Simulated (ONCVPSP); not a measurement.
Cutoff test, In, ONCV

ONCVPSP 4.0.1 input, shortened (lines: element, Z, core and valence counts, functional; n l f; lmax; l rc ep ncon nbas qcut; lloc lpopt rc5 dvloc0; l nproj debl; icmod fcfact rcfact), PBE, scalar-relativistic:

```
  In 49.00    6    5        4      upf
    1    0    2.00
    2    0    2.00
    2    1    6.00
    3    0    2.00
    3    1    6.00
    3    2   10.00
    4    0    2.00
    4    1    6.00
    4    2   10.00
    5    0    2.00
    5    1    1.00
    3
    0    1.60    0.00    5    8    6.70
    1    1.40    0.00    4    8    9.40
    2    1.15    0.00    4    7   10.00
    3    1.20    0.03    4    7    8.90
    4    5    1.10    0.00
    0    2    2.50
    1    2    0.60
    2    3    2.10
    3    1    3.10
    3    2.50    1.50
```

For each optimised wave give the share of its norm inside rc, the residual kinetic energy above qcut (Ha) and the cutoffs (Ha) for errors of 10, 1, 0.1 and 0.01 mHa per electron.

```
         wave  norm inside rc  residual KE  10 mHa  1 mHa  0.1 mHa     0.01 mHa
           4s           0.984      5.8e-04    12.8   20.6     57.6         69.5
           5s           0.115      5.3e-04     7.5   20.3     44.8         79.8
           4p           0.917      1.7e-06    17.1   21.0     28.8         38.8
           5p           0.024      1.0e-06    12.0   16.8     21.1         36.8
           4d           0.549      6.0e-05    32.3   40.9     48.1        103.3
d projector 2           0.122      6.0e-05    30.3   40.0     48.0         68.7
d projector 3           0.066      1.7e-04    31.8   42.4     52.2         63.9
f projector 1           0.000      1.2e-04     0.0    0.1     80.1  not reached
```

The occupied waves need 41 Ha and 58 Ha for 1 and 0.1 mHa. Rows with under 1 % of the norm inside rc give no meaningful cutoff. 1 of 4 tests not solved or not reliable.

Run time: the ONCVPSP run behind this needed 5 s of wall time on one thread (processor not recorded).
